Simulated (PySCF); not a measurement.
Isomers of C2H12O2SSi3, from PBE0-D3(BJ)/def2-SVP geometry optimisation, gas phase (PySCF). One conformer each, no zero-point energy, no frequencies.

Question: Which isomer lies lower at this level?
A. `CS(=O)(=O)C([SiH3])([SiH3])[SiH3]`: A = 1158, B = 912.8, C = 902.6 MHz, dipole 3.62 D
B. `[CH3:1][O:2][Si@@H:3]([SiH2:4][O:5][SiH3:6])[S:7][CH3:8]` with C1–O2–Si3–Si4 -178°, O2–Si3–Si4–O5 170°, Si3–Si4–O5–Si6 -164°, O2–Si3–S7–C8 161°: A = 1560, B = 538.0, C = 424.2 MHz, dipole 1.25 D

Answer: B. That is `[SiH3]O[SiH2][Si@@H](SC)OC`, 112.9 kcal/mol below the other.

```tsv
SMILES	mapped SMILES	E (Eh)	relative (kcal/mol)	relative (kJ/mol)	dipole (D)
CO[Si@@H]([SiH2]O[SiH3])SC	[CH3:1][O:2][Si@@H:3]([SiH2:4][O:5][SiH3:6])[S:7][CH3:8]	-1499.34577	0.0	0.0	1.25
CS(=O)(=O)C([SiH3])([SiH3])[SiH3]	[CH3:1][S:2](=[O:3])(=[O:4])[C:5]([SiH3:6])([SiH3:7])[SiH3:8]	-1499.16584	112.9	472.4	3.62
```

As drawn, the lower has an Si–O bond and an Si–Si bond, which the higher lacks; the higher has an Si–C bond and an S=O bond, which the lower lacks.

Time and hardware: of two timed runs behind this (PBE0-D3(BJ)/def2-SVP geometry optimisation; inputs of 20 atoms), the shorter took 7.5 min of wall time and the longer 9.6 min, on one thread of Arm Neoverse N1 (where recorded). Some hosts were shared with other jobs, which can slow a run.
